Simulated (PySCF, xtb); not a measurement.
silylmethoxysilane (CH8OSi2), SMILES [SiH3]CO[SiH3].

Coordinates come from a B3LYP-D3(BJ)/def2-SVP optimisation. Other conformers were not sampled.

Computed with C-PCM-PBE0/def2-SVP run with PySCF.

The values are the electrostatic part of the solvation free energy, E(continuum) − E(gas) at the gas-phase geometry, in a cavity of scaled van der Waals radii (PySCF's table); cavitation and dispersion terms are not included. In vacuum the orbital gap is 8.06 eV. The dipole moment in vacuum is 1.02 D.

### Question
Estimate the values in water (ε = 78.36), toluene (ε = 2.37), acetonitrile (ε = 35.69). (An estimate is asked for; the answer gives what the named calculation found.)

### Answer

| solvent | ε | ΔG(elec) (kcal/mol) | dipole (D) | gap (eV) |
|---|---|---|---|---|
| water | 78.36 | -1.8 | 1.43 | 8.08 |
| toluene | 2.37 | -1.0 | 1.23 | 8.08 |
| acetonitrile | 35.69 | -1.8 | 1.42 | 8.08 |

For comparison, GFN2-xTB/ALPB(water) (xtb, at the GFN2-xTB geometry, all terms of that model) gives 0.8 kcal/mol.
